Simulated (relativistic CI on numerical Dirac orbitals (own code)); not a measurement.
Sensitivity of the levels of Md LXXXII to α and to the nuclear radius

These numbers are calculated, not measured: Dirac-Coulomb-Breit CI, orbitals from a KLI potential per configuration, derivatives by finite differences, unscaled Slater integrals, QED left out (own radial code, finite nucleus).

Configuration list (outside the closed core [Ne]): 3s²3p⁶3d², 3s²3p⁵3d³, 3s3p⁶3d³, 3s²3p⁶3d4s, 3s²3p⁶3d4p, 3s²3p⁶4s². Double excitations out of closed p, d and f shells are left out; levels of such configurations are missing from the list, as are those of other unlisted configurations, and high levels can miss mixing partners.

With x = (α/α₀)² − 1 an excitation energy changes as ω = ω₀ + qx; K = 2q/ω₀ is the relative enhancement. Terms are leading LS components, so labels can repeat. The field-shift factor is F = δν/δ⟨r²⟩ for the transition from the lowest level.

Lowest level 3s²3p⁶3d² ³F2.

| Level | ω₀ (cm⁻¹) | q (cm⁻¹) | K | F (GHz/fm²) |
| --- | --- | --- | --- | --- |
| 3s²3p⁶3d² ³P0 | 311122 | 43020 | 0.277 | 10.7 |
| 3s²3p⁶3d² ³F3 | 2546482 | 2.698e+06 | 2.12 | 334 |
| 3s²3p⁶3d² ³P2 | 2673522 | 2.703e+06 | 2.02 | 332 |
| 3s²3p⁶3d² ¹G4 | 2709857 | 2.685e+06 | 1.98 | 337 |
| 3s²3p⁶3d² ³P1 | 2747145 | 2.729e+06 | 1.99 | 334 |
| 3s²3p⁵3d³ ³D°2 | 3382565 | 394700 | 0.233 | 269 |
| 3s²3p⁵3d³ ³P°1 | 3473520 | 423600 | 0.244 | 274 |
| 3s²3p⁵3d³ ³F°3 | 3498103 | 382100 | 0.218 | 271 |
| 3s²3p⁵3d³ ³P°0 | 3501388 | 416100 | 0.238 | 274 |
| 3s²3p⁶3d² ³F4 | 5187001 | 5.395e+06 | 2.08 | 668 |
| 3s²3p⁶3d² ¹D2 | 5303827 | 5.418e+06 | 2.04 | 667 |
| 3s²3p⁶3d² ¹S0 | 5602975 | 5.435e+06 | 1.94 | 681 |
| 3s²3p⁵3d³ ⁵F°3 | 5807760 | 3.073e+06 | 1.06 | 599 |

At this charge energies of transitions that change n are usually good to better than 1 %, and those within a shell (Δn = 0) to a few per cent.
